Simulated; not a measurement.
Results at the PBE0-D4/def2-TZVP geometry: HOMO–LUMO gap (PBE/def2-TZVPP) 3.40 eV; LUMO energy (PBE/def2-TZVPP) -2.17 eV; size of the dipole moment (PBE/def2-TZVPP) 1.16 D.

**Question.** Which molecule gave them?
A. `B1OC[Te]1`
B. `[F][AlH][SiH2][SiH2][AlH2]`
C. `C=C1[SiH2][SiH2]S1`
D. `[SiH3]C([SiH3])S`

**Answer.** A. The others give `[SiH3]C([SiH3])S`: 4.43, -1.22, 0.54; `C=C1[SiH2][SiH2]S1`: 3.84, -1.75, 1.09; `[F][AlH][SiH2][SiH2][AlH2]`: 2.82, -3.12, 3.19.

Wall-clock times of runs on species here: PBE0-D4/def2-TZVP vibrational analysis (2 runs), 89 s to 3.9 min each. They ran on 2 to 4 threads of Arm Neoverse V1 or Arm Neoverse V2. Shared hosts; development build.
